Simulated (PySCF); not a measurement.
B(F)(Cl)2(NH3) (BCl₂FH₃N), SMILES FB(Cl)Cl.N (of its parts, which are bonded in the computed structure), neutral, multiplicity 1. Atoms are numbered in the order given.

```xyz
8

B      0.2192    -0.2338     0.0000
F      1.4189    -0.8828     0.0000
Cl    -0.1161     0.7095    -1.5492
Cl    -0.1161     0.7095     1.5492
N     -0.9176    -1.4248     0.0000
H     -1.8565    -1.0148     0.0000
H     -0.8195    -2.0110    -0.8365
H     -0.8195    -2.0110     0.8365
```

The structure is a stationary point at TPSSh-D3(BJ)/def2-SVP.

The numbers are results of ωB97X/def2-TZVP in PySCF, not measurements.

Atomic charges (e):

```
atom    IAO  Mulliken  meta-Löwdin  Löwdin
----  -----  --------  -----------  ------
B1     0.38      0.29         0.33       ?
F2    -0.38     -0.27        -0.36    0.25
Cl3   -0.23     -0.24        -0.23       ?
Cl4   -0.23     -0.24        -0.23       ?
N5    -0.47     -0.44        -0.34       ?
H6     0.32      0.30         0.28    0.21
H7     0.31      0.30         0.28    0.20
H8     0.31      0.30         0.28    0.20
```

Question: Complete the blanks. (Estimate from the structure and the level; the computed values follow.)

Answer: 
- B1, Löwdin: -1.75
- Cl3, Löwdin: 0.39
- Cl4, Löwdin: 0.39
- N5, Löwdin: 0.11

Computed Mayer and Wiberg (Löwdin basis) orders of the bonds:
```
bond    Mayer  Wiberg
------  -----  ------
B1–F2    1.13    1.98
B1–Cl3   1.12    1.89
B1–Cl4   1.12    1.89
B1–N5    0.70    1.08
N5–H6    0.90    0.90
N5–H7    0.89    0.90
N5–H8    0.89    0.90
```
